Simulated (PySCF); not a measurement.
Gas-phase reaction: 2 SnH₃Cl + 2 Cl + 3 C₄H₆ (butadiene) → 2 SnCl₂ + 3 C₄H₈ (1-butene)

Energies from PySCF (xtb for GFN2), thermal terms from the rigid-rotor harmonic-oscillator model, ideal gas at 1 bar. † marks an energy on the PBE0/def2-TZVP geometry and frequencies; other levels use their own. MP2 and CCSD(T) freeze the core. Open shells (unrestricted): Cl (multiplicity 2); the rest are closed-shell singlets. GFN2 has no spin-polarisation term. Spin-orbit splitting is ignored; it lowers the true energy and changes the entropy of Cl. Sn: scalar-relativistic def2 core potential, no spin-orbit coupling. SnH₃Cl: computed as isolated molecules; such fragments, hydroxides, amides, oligomers or adducts are transient or little studied in the gas. MP2 isn't extrapolated to the basis-set limit. CCSD(T) isn't extrapolated to the basis-set limit.

PBE/def2-SVP gives ΔH°(298 K) = -1017 kJ.

Problem. What do MP2/def2-SVP†, CCSD(T)/def2-SVP†, GFN2-xTB give?

Solution. MP2/def2-SVP†: -929 kJ; CCSD(T)/def2-SVP†: -890 kJ; GFN2-xTB: -1265 kJ. For scale, ΔH°(298 K) is -1017 kJ at this level, -984 kJ at ωB97M-V/def2-TZVP†, and runs from -1265 to -767 kJ over the 17 levels computed († marks an energy on the PBE0/def2-TZVP geometry).
